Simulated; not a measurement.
`BCB(O)F` + `OC(F)=[Se]` → `BCOC(F)=[Se]` + `OBF`  (substitution at a C–B bond)

Isolated molecules relaxed with PBE0-D4/def2-TZVP; ΔE leaves out vibrations. CCSD(T)/CBS adds triple-zeta CCSD(T) − MP2 to the extrapolated MP2 energy (def2 sets, frozen cores). This one scheme is used for every species. DFT in def2-TZVPP. B3LYP here is the variant with VWN-RPA as its local correlation; programs differ in this. For Se outer-core shells are correlated without core-valence functions, which leaves a few kJ/mol of doubt a bond. Scalar relativity is left out up to krypton. One conformer a species, not always the lowest.

| level | ΔE (kJ/mol) | difference from CCSD(T)/CBS |
| --- | --- | --- |
| PBE-D4 | 95.6 | 3.5 |
| r2SCAN-D4 | 99.0 | 6.9 |
| B3LYP-D4 | 86.8 | -5.3 |
| ωB97X-V | 89.0 | -3.1 |
| ωB97M-V | 94.2 | 2.1 |
| B2PLYP | 89.3 | -2.8 |
| PBE | 96.6 | 4.5 |
| r2SCAN | 99.5 | 7.4 |
| B3LYP | 88.4 | -3.7 |
| HF/def2-TZVPP | 83.9 | -8.2 |
| SCS-MP2/def2-TZVPP | 88.7 | -3.4 |
| CCSD(T)/def2-TZVPP | 92.5 | 0.4 |
| HF/def2-QZVPP | 83.7 | -8.4 |
| MP2/def2-QZVPP | 94.4 | 2.3 |
| HF/CBS(def2) | 83.6 | -8.5 |
| CCSD/CBS(def2) | 92.3 | 0.2 |
| CCSD(T)/CBS | 92.1 | 0 |

Largest T1 diagnostic among the species: 0.016.

In def2-TZVPP, CCSD(T) changes the Hartree–Fock value by +8.6 kJ/mol (the triples alone add −0.2 kJ/mol) and MP2 changes it by +10.8 kJ/mol.

CCSD(T)/CBS has its own doubt, a few kJ/mol and more with outer-core shells, so smaller differences from it don't rank the levels.

Wall-clock times of runs on species here (5 to 10 atoms): PBE-D4/def2-TZVPP single point (4 runs), 1.9 to 3.7 s each on 2 to 4 threads; B97M-V/def2-TZVPP single point (3 runs), 4.5 to 7 s each on 2 threads; MP2/def2-QZVPP single point (3 runs), 14 to 38 s each on 2 to 4 threads; CCSD(T)/def2-QZVPP single point, 80 s on 2 threads. They ran on Arm Neoverse V1 or Intel Xeon Platinum 8581C (where recorded). Some hosts were shared with other jobs. The program was a development build.
